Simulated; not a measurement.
Program: an electronic-structure code.

Input file:

```yaml
crystal:
  periodic: [false, false, false]
  atoms:
    - { symbol: O, position_ang: [-0.021158, -0.846962, -1.889585] }
    - { symbol: B, position_ang: [-0.190416, -0.319771, -0.675717] }
    - { symbol: B, position_ang: [0.162242, 0.422764, 0.644568] }
    - { symbol: O, position_ang: [0.040045, 0.787596, 1.914767] }
    - { symbol: H, position_ang: [0.793099, -0.625151, -2.380556] }
    - { symbol: H, position_ang: [-0.789282, 0.459185, 2.316197] }
basis:
  gaussian: { orbitals: def2-SVP }
hamiltonian:
  xc: b3lyp
md:
  timestep: -0.5
  n_steps: 25
  ensemble: nvt_langevin
  temperature: 200.0
  initial_velocities: maxwell_boltzmann
  seed: 724592
  friction: 0.005
scf:
  lower_state_search: "off"
```

Command:

```bash
$ dft run input.yaml --threads 1 --pin off --max-ram 2048MiB --backend cpu --events-out ev --progress --plain --runs-dir out
```

Does this input run?

The input was rejected before any iteration.

```
Error: invalid value for `md.timestep`: must be finite and > 0; got -0.5 fs
```

The B3LYP/def2-SVP dynamics run behind this (6 atoms in its input) lasted 0.02 s of wall time on one thread of AMD EPYC 9R45 (Zen 5). The host was shared, and the program was a development build.
